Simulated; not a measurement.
**Nudged elastic band run: CH7NSn**

Input file:

```yaml
crystal:
  periodic: [false, false, false]
  atoms:
    - { symbol: C, position_ang: [-0.930762, 0.772396, -0.911443] }
    - { symbol: "N", position_ang: [-0.362266, -0.522861, -0.516328] }
    - { symbol: Sn, position_ang: [0.934932, -0.633893, 1.117413] }
    - { symbol: H, position_ang: [-1.707727, 0.625909, -1.69516] }
    - { symbol: H, position_ang: [-1.443987, 1.241135, -0.044878] }
    - { symbol: H, position_ang: [-0.207041, 1.529191, -1.30852] }
    - { symbol: H, position_ang: [0.048705, -1.000736, -1.329158] }
    - { symbol: H, position_ang: [1.459149, -2.28491, 1.16795] }
    - { symbol: H, position_ang: [-0.021409, -0.218707, 2.502161] }
    - { symbol: H, position_ang: [2.313607, 0.441276, 1.020863] }
basis:
  gaussian: { orbitals: def2-SVP }
hamiltonian:
  xc: blyp
neb:
  order_check: false
  images: 5
  f_tol: 0.03
  max_iterations: 60
  final_atoms:
    - { symbol: C, position_ang: [-0.07695902, 0.83191864, -0.54495536] }
    - { symbol: "N", position_ang: [-1.02360388, 0.07191547, -1.31470672] }
    - { symbol: Sn, position_ang: [1.67645872, -1.07165802, 1.58412434] }
    - { symbol: H, position_ang: [-1.5206277, -0.61754121, -0.73744261] }
    - { symbol: H, position_ang: [-0.57334522, 1.36248867, 0.28942651] }
    - { symbol: H, position_ang: [0.44728921, 1.57846484, -1.17555683] }
    - { symbol: H, position_ang: [-0.58192732, -0.43388005, -2.09199088] }
    - { symbol: H, position_ang: [0.81838503, -0.03145959, 2.79303975] }
    - { symbol: H, position_ang: [0.12923503, -1.97158657, 1.26507013] }
    - { symbol: H, position_ang: [0.78829615, 0.23013783, -0.06410833] }
  initial_path:
    images:
      - { positions_ang: [[-0.930762, 0.772396, -0.911443], [-0.362266, -0.522861, -0.516328], [0.934932, -0.633893, 1.117413], [-1.707727, 0.625909, -1.69516], [-1.443987, 1.241135, -0.044878], [-0.207041, 1.529191, -1.30852], [0.048705, -1.000736, -1.329158], [1.459149, -2.28491, 1.16795], [-0.021409, -0.218707, 2.502161], [2.313607, 0.441276, 1.020863]] }
      - { positions_ang: [[-0.88820722, 0.81013048, -0.88626082], [-0.39940355, -0.50376569, -0.56884392], [0.86887878, -0.62370218, 1.06514984], [-1.65056043, 0.3902796, -1.58215496], [-1.43454401, 1.25383496, -0.02267408], [-0.12034131, 1.54797786, -1.2024641], [0.07430449, -0.91526441, -1.38579286], [1.41175434, -2.27498113, 1.16974076], [-0.04580343, -0.16684776, 2.48267456], [2.26712335, 0.43113826, 0.93352558]] }
      - { positions_ang: [[-0.84565245, 0.84786497, -0.86107864], [-0.4365411, -0.48467037, -0.62135984], [0.80282556, -0.61351135, 1.01288668], [-1.59339386, 0.1546502, -1.46914992], [-1.42510103, 1.26653492, -0.00047016], [-0.03364162, 1.56676473, -1.0964082], [0.09990397, -0.82979282, -1.44242773], [1.36435969, -2.26505225, 1.17153152], [-0.07019786, -0.11498852, 2.46318813], [2.2206397, 0.42100051, 0.84618815]] }
      - { positions_ang: [[-0.80309767, 0.88559945, -0.83589646], [-0.47367866, -0.46557506, -0.67387576], [0.73677234, -0.60332053, 0.96062352], [-1.53622729, -0.0809792, -1.35614488], [-1.41565804, 1.27923487, 0.02173376], [0.05305807, 1.58555159, -0.9903523], [0.12550346, -0.74432124, -1.49906259], [1.31696503, -2.25512338, 1.17332228], [-0.09459229, -0.06312928, 2.44370169], [2.17415605, 0.41086277, 0.75885073]] }
      - { positions_ang: [[-0.56105145, 0.86770585, -0.73891609], [-0.65698707, -0.28641155, -0.88748608], [1.05000114, -0.75943303, 1.16845713], [-1.53102743, -0.2598332, -1.14991079], [-1.1348871, 1.30698614, 0.11096468], [0.18446845, 1.58318934, -1.05208714], [-0.1103068, -0.64084084, -1.69670535], [1.1507717, -1.51390212, 1.71322811], [-0.01998318, -0.69928171, 2.0508245], [1.71220275, 0.35062112, 0.48453104]] }
      - { positions_ang: [[-0.31900523, 0.84981225, -0.64193573], [-0.84029547, -0.10724804, -1.1010964], [1.36322993, -0.91554552, 1.37629073], [-1.52582756, -0.43868721, -0.9436767], [-0.85411616, 1.33473741, 0.20019559], [0.31587883, 1.58082709, -1.11382199], [-0.34611706, -0.53736045, -1.89434812], [0.98457836, -0.77268085, 2.25313393], [0.05462592, -1.33543414, 1.65794732], [1.25024945, 0.29037947, 0.21021136]] }
      - { positions_ang: [[-0.07695902, 0.83191864, -0.54495536], [-1.02360388, 0.07191547, -1.31470672], [1.67645872, -1.07165802, 1.58412434], [-1.5206277, -0.61754121, -0.73744261], [-0.57334522, 1.36248867, 0.28942651], [0.44728921, 1.57846484, -1.17555683], [-0.58192732, -0.43388005, -2.09199088], [0.81838503, -0.03145959, 2.79303975], [0.12923503, -1.97158657, 1.26507013], [0.78829615, 0.23013783, -0.06410833]] }
```

Run as:

```bash
$ dft run input.yaml --threads 2 --pin off --max-ram 3072MiB --backend cpu --events-out ev --progress --plain --runs-dir out
```

Output, in part (warnings, iteration lines, the closing report on the highest movable image, with atoms numbered from 0):

```
NEB end point (image 0): max|allowed force component| = 1.103e-2 eV/Å (the criterion of neb.relax_end_points is 1.000e-2)
NEB end point (image 6): max|allowed force component| = 7.510e-3 eV/Å (the criterion of neb.relax_end_points is 1.000e-2)
NEB iter   1: max|band force component| = 6.054e1 eV/Å  barrier→ = 23.3828 eV  barrier← = 23.3206 eV  Δτ_max = 0.2000 Å  (200 SCF iters)
NEB iter   2: max|band force component| = 2.505e1 eV/Å  barrier→ = 10.1434 eV  barrier← = 10.0812 eV  Δτ_max = 0.1970 Å  (170 SCF iters)
NEB iter   3: max|band force component| = 1.320e1 eV/Å  barrier→ = 6.4933 eV  barrier← = 6.4311 eV  Δτ_max = 0.1985 Å  (155 SCF iters)
NEB iter   4: max|band force component| = 6.849e0 eV/Å  barrier→ = 3.9042 eV  barrier← = 3.8420 eV  Δτ_max = 0.2000 Å  (158 SCF iters)
NEB iter   5: max|band force component| = 3.975e0 eV/Å  barrier→ = 3.4844 eV  barrier← = 3.4222 eV  Δτ_max = 0.1976 Å  (163 SCF iters)
NEB iter   6: max|band force component| = 6.291e0 eV/Å  barrier→ = 3.1069 eV  barrier← = 3.0448 eV  Δτ_max = 0.1031 Å  (158 SCF iters)
NEB iter   7: max|band force component| = 4.751e0 eV/Å  barrier→ = 2.8253 eV  barrier← = 2.7631 eV  Δτ_max = 0.1007 Å  (153 SCF iters)
NEB iter   8: max|band force component| = 3.486e0 eV/Å  barrier→ = 3.0217 eV  barrier← = 2.9596 eV  Δτ_max = 0.1009 Å  (151 SCF iters)
NEB iter   9: max|band force component| = 1.875e0 eV/Å  barrier→ = 3.0408 eV  barrier← = 2.9786 eV  Δτ_max = 0.1000 Å  (156 SCF iters)
NEB iter  10: max|band force component| = 1.171e0 eV/Å  barrier→ = 3.1788 eV  barrier← = 3.1166 eV  Δτ_max = 0.1015 Å  (152 SCF iters)
NEB iter  11: max|band force component| = 1.159e0 eV/Å  barrier→ = 3.3531 eV  barrier← = 3.2909 eV  Δτ_max = 0.1010 Å  (156 SCF iters)
NEB iter  12: max|band force component| = 1.091e0 eV/Å  barrier→ = 3.3627 eV  barrier← = 3.3005 eV  Δτ_max = 0.1014 Å  (150 SCF iters)
NEB iter  13: max|band force component| = 1.128e0 eV/Å  barrier→ = 3.2239 eV  barrier← = 3.1617 eV  Δτ_max = 0.0495 Å  (155 SCF iters)
NEB iter  14: max|band force component| = 1.134e0 eV/Å  barrier→ = 3.1294 eV  barrier← = 3.0672 eV  Δτ_max = 0.0505 Å  (153 SCF iters)
NEB iter  15: max|band force component| = 1.350e0 eV/Å  barrier→ = 2.9838 eV  barrier← = 2.9216 eV  Δτ_max = 0.1004 Å  (152 SCF iters)
NEB iter  16: max|band force component| = 1.383e0 eV/Å  barrier→ = 2.7034 eV  barrier← = 2.6412 eV  Δτ_max = 0.1011 Å  (148 SCF iters)
NEB iter  17: max|band force component| = 1.306e0 eV/Å  barrier→ = 2.4484 eV  barrier← = 2.3862 eV  Δτ_max = 0.1980 Å  (149 SCF iters)
NEB iter  18: max|band force component| = 9.951e-1 eV/Å  barrier→ = 2.0118 eV  barrier← = 1.9496 eV  Δτ_max = 0.1976 Å  (160 SCF iters)
NEB iter  19: max|band force component| = 8.716e-1 eV/Å  barrier→ = 1.8862 eV  barrier← = 1.8240 eV  Δτ_max = 0.1159 Å  (152 SCF iters)
NEB iter  20: max|band force component| = 2.781e0 eV/Å  barrier→ = 1.8559 eV  barrier← = 1.7937 eV  CI = image 1  Δτ_max = 0.1994 Å  (157 SCF iters)
NEB iter  21: max|band force component| = 2.209e0 eV/Å  barrier→ = 2.0688 eV  barrier← = 2.0067 eV  CI = image 1  Δτ_max = 0.1949 Å  (152 SCF iters)
NEB iter  22: max|band force component| = 2.167e0 eV/Å  barrier→ = 2.5974 eV  barrier← = 2.5352 eV  CI = image 1  Δτ_max = 0.1984 Å  (157 SCF iters)
NEB iter  23: max|band force component| = 1.903e0 eV/Å  barrier→ = 3.1385 eV  barrier← = 3.0763 eV  CI = image 1  Δτ_max = 0.1988 Å  (157 SCF iters)
NEB iter  24: max|band force component| = 1.683e0 eV/Å  barrier→ = 3.2758 eV  barrier← = 3.2137 eV  CI = image 1  Δτ_max = 0.1987 Å  (159 SCF iters)
NEB iter  25: max|band force component| = 1.470e0 eV/Å  barrier→ = 3.2147 eV  barrier← = 3.1525 eV  CI = image 1  Δτ_max = 0.2000 Å  (153 SCF iters)
NEB iter  26: max|band force component| = 6.597e-1 eV/Å  barrier→ = 3.1328 eV  barrier← = 3.0706 eV  CI = image 1  Δτ_max = 0.1330 Å  (152 SCF iters)
NEB iter  27: max|band force component| = 3.309e-1 eV/Å  barrier→ = 3.1272 eV  barrier← = 3.0650 eV  CI = image 1  Δτ_max = 0.0284 Å  (150 SCF iters)
NEB iter  28: max|band force component| = 1.473e-1 eV/Å  barrier→ = 3.1187 eV  barrier← = 3.0565 eV  CI = image 1  Δτ_max = 0.0711 Å  (152 SCF iters)
NEB iter  29: max|band force component| = 1.426e-1 eV/Å  barrier→ = 3.1139 eV  barrier← = 3.0517 eV  CI = image 1  Δτ_max = 0.0375 Å  (154 SCF iters)
NEB iter  30: max|band force component| = 5.393e-2 eV/Å  barrier→ = 3.1134 eV  barrier← = 3.0512 eV  CI = image 1  Δτ_max = 0.0186 Å  (148 SCF iters)
NEB iter  31: max|band force component| = 5.772e-2 eV/Å  barrier→ = 3.1128 eV  barrier← = 3.0506 eV  CI = image 1  Δτ_max = 0.0093 Å  (142 SCF iters)
NEB iter  32: max|band force component| = 4.377e-2 eV/Å  barrier→ = 3.1126 eV  barrier← = 3.0504 eV  CI = image 1  Δτ_max = 0.0093 Å  (145 SCF iters)
NEB iter  33: max|band force component| = 2.434e-2 eV/Å  barrier→ = 3.1124 eV  barrier← = 3.0502 eV  CI = image 1  Δτ_max = 0.0000 Å  (356 SCF iters)
Total energy: -8463.23809078 eV, -311.0182632475 hartree
Atom 0 at    -0.866124     1.086631    -1.076744 Å, force     0.001379    -0.015782     0.009064 eV/Å
Atom 1 at    -0.468283    -0.328468    -0.661189 Å, force    -0.020681    -0.004689     0.006992 eV/Å
Atom 2 at     0.885345    -0.779266     1.137315 Å, force     0.009376    -0.005723     0.008240 eV/Å
Atom 3 at    -1.553519    -0.160083    -1.038458 Å, force     0.001704     0.000433    -0.007212 eV/Å
Atom 4 at    -1.292759     1.622944    -0.212221 Å, force     0.001398     0.003845     0.000458 eV/Å
Atom 5 at    -0.105613     1.671694    -1.627696 Å, force     0.011232     0.010659    -0.009620 eV/Å
Atom 6 at    -0.038963    -0.783420    -1.479460 Å, force    -0.003753     0.007663    -0.007236 eV/Å
Atom 7 at     1.523971    -2.396208     1.390196 Å, force     0.003996     0.002259     0.002527 eV/Å
Atom 8 at    -0.175467    -0.389740     2.459874 Å, force    -0.000380    -0.001474    -0.001269 eV/Å
Atom 9 at     2.174614     0.404716     1.111283 Å, force    -0.004272     0.002809    -0.001944 eV/Å
Dipole moment:     0.089742    -0.208501    -0.116900 e Å
```

The run converged. Neighbouring images differ by up to 3.1 eV, so the band resolves the path poorly. A vibrational analysis at the climbing image gives one clearly imaginary mode, 1553i cm⁻¹: a first-order saddle point. The orbitals stay closed-shell, which can raise the energy where a bond breaks towards radicals; this wasn't checked here.

Final band (atoms are numbered from 1 in the order of the input):

| image | path coordinate (Å) | energy (kJ/mol) | C1–H4 (Å) | N2–Sn3 (Å) | C1–H10 (Å) |
| --- | --- | --- | --- | --- | --- |
| 0 | 0.00 | 0.0 | 1.11 | 2.09 | 3.79 |
| 1 | 1.35 | 300.3 | 1.42 | 2.30 | 3.81 |
| 2 | 2.60 | 157.6 | 2.06 | 2.81 | 3.41 |
| 3 | 3.85 | 148.6 | 2.06 | 3.06 | 2.32 |
| 4 | 5.10 | 14.0 | 2.06 | 3.58 | 1.16 |
| 5 | 6.35 | 7.8 | 2.06 | 3.93 | 1.16 |
| 6 | 7.59 | 6.0 | 2.05 | 4.12 | 1.16 |

Run time: 3.8 min on 2 threads of Intel(R) Xeon(R) Platinum 8488C (Sapphire Rapids) (shared host), peak memory 0.18 GiB.
